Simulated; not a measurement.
Task: The mean radii <r> (bohr) of the occupied orbitals of an atom or ion are listed with their occupations. Calculated with a radial shooting solver on a logarithmic mesh with Libxc functionals: non-relativistic Kohn-Sham, TPSS, spin-polarised, spherical densities, point nucleus; meta-GGA in the generalised Kohn-Sham scheme.

orbital  occ.      <r>
1s down     1  0.01759
1s up       1  0.01759
2s up       1  0.07383
2s down     1  0.07382
2p up       3  0.06233
2p down     3  0.06232
3s up       1   0.1837
3s down     1   0.1836
3p up       3   0.1745
3p down     3   0.1744
3d up       5   0.1518
3d down     5   0.1517
4s up       1   0.3751
4s down     1   0.3755
4p up       3   0.3725
4p down     3   0.3730
4d up       5   0.3633
4d down     5   0.3639
4f up       3   0.3365

Name the element and its charge. Open shells, if any, are filled with parallel spins first.

Result: Z = 86, radon, charge +37: Rn37+ in [Kr] 4d10 4f3. The 1s radius gives Z: for a bare nucleus <r> = 1.5/Z, 0.01744 bohr for Z = 86, and screening makes it slightly larger (0.01759 here). The occupations add up to 49, and the charge is Z minus that.

Cost: the calculation behind this took 0.2 s (wall time) on one thread (processor not recorded).
